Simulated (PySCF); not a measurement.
Species: `C#[C][Ge@@H]1[CH2]CC[C@@H](C)[CH2]1`. The columns A, B, C and D hold Mulliken, IAO, Hirshfeld and ESP-fitted charges (e) of one PBE0/pcSseg-1 density (PySCF), in a shuffled order. Coordinates in Å (PBE0-D3(BJ)/def2-SVP); the density's dipole moment is (-0.80, 0.36, 0.53) D.

```
atom       x       y       z       A       B       C       D
  C1   4.195  -1.254   0.223  -0.108  -0.335  -0.210  -0.272
  C2   3.063  -0.928  -0.083  -0.162  -0.168  -0.292  -0.343
 Ge3   1.278  -0.410  -0.516  +0.385  +0.738  +0.789  +0.794
  C4   1.002   1.493  -0.157  -0.149  -0.465  -0.502  -0.489
  C5  -0.490   1.796   0.007  -0.068  -0.232  -0.246  +0.217
  C6  -1.202   0.932   1.051  -0.068  -0.171  -0.254  -0.363
  C7  -1.336  -0.567   0.732  -0.021  -0.337  -0.091  +0.467
  C8  -2.138  -0.817  -0.541  -0.117  -0.227  -0.409  -0.542
  C9   0.019  -1.289   0.702  -0.149  -0.405  -0.501  -0.594
 H10   5.196  -1.544   0.486  +0.094  +0.080  +0.199  +0.277
 H11   1.040  -0.761  -1.999  -0.072  +0.007  -0.096  -0.157
 H12   1.454   2.110  -0.948  +0.038  +0.143  +0.146  +0.098
 H13   1.544   1.721   0.776  +0.035  +0.139  +0.142  +0.136
 H14  -1.001   1.695  -0.966  +0.033  +0.122  +0.123  -0.019
 H15  -0.616   2.855   0.290  +0.038  +0.125  +0.136  +0.001
 H16  -2.216   1.339   1.206  +0.037  +0.120  +0.130  +0.072
 H17  -0.681   1.042   2.019  +0.034  +0.115  +0.123  +0.080
 H18  -1.917  -1.003   1.566  +0.035  +0.120  +0.130  -0.031
 H19  -2.322  -1.893  -0.684  +0.040  +0.120  +0.137  +0.125
 H20  -3.116  -0.311  -0.503  +0.040  +0.116  +0.135  +0.130
 H21  -1.616  -0.458  -1.442  +0.033  +0.117  +0.127  +0.134
 H22  -0.102  -2.352   0.440  +0.036  +0.139  +0.142  +0.136
 H23   0.493  -1.258   1.697  +0.036  +0.141  +0.144  +0.142
```

**Question.** Which column most likely holds the ESP-fitted charges?

**Answer.** D. Σ q r misses the density's dipole by 0.03 D (D), 0.56 D (A), 0.90 D (C), 4.60 D (B). Charges fitted to the outside potential are the only set here that is tied to the molecule's multipoles.

**Question.** And the Hirshfeld charges?

**Answer.** A. The mean sizes are 0.079 e (A), 0.204 e (B), 0.226 e (C), 0.244 e (D), and Hirshfeld charges are commonly the smallest of these schemes.

As computed, A = Hirshfeld, B = Mulliken, C = IAO, D = ESP-fitted. Hydrogens on carbon: Hirshfeld +0.03 to +0.09, Mulliken +0.08 to +0.14, IAO +0.12 to +0.20, ESP-fitted -0.03 to +0.28 e.

The IAO scheme counts the electrons in orthogonalised intrinsic atomic orbitals, a minimal basis polarised so that it spans the occupied orbitals exactly. The Mulliken scheme gives each basis function's population to the atom it is centred on and halves the overlap population of two atoms between them.

One conformer (not necessarily the lowest) at the PBE0-D3(BJ)/def2-SVP geometry, without solvent, vibrations or thermal averaging. The calculation is non-relativistic, for germanium too.

Run time: the PBE0/pcSseg-1 NMR shielding run behind this (23 atoms in its input) took 1.7 min on one thread of Intel Xeon Platinum 8375C, with a peak memory of 1.4 GiB. The host was shared with other jobs.
